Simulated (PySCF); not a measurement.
AlH2F, SMILES [F][AlH2]. Heavy atoms are numbered as in [AlH2:1][F:4]. Hydrogens are named by the atom that carries them.

Geometry optimised at TPSSh-D3(BJ)/def2-TZVP.

The numbers are results of PBE0/def2-TZVPD (PySCF), not measurements.

Mulliken values depend strongly on the basis, most of all with diffuse functions as here. ESP charges are fitted to the potential on shells at 1.4 to 2.0 van der Waals radii. Atomic charges (e), one atom of each kind:

```tsv
atom	meta-Löwdin	IAO	ESP fit	Mulliken
Al1 (AlH2)	0.86	1.03	___	0.47
H on Al1	-0.15	-0.22	___	-0.08
F4	-0.56	-0.58	___	-0.31
```

Task: Complete the blanks. (An estimate is asked for; the answer gives what the named calculation found.)

Result: 
- Al1 (AlH2), ESP fit: 1.00
- H on Al1, ESP fit: -0.28
- F4, ESP fit: -0.44
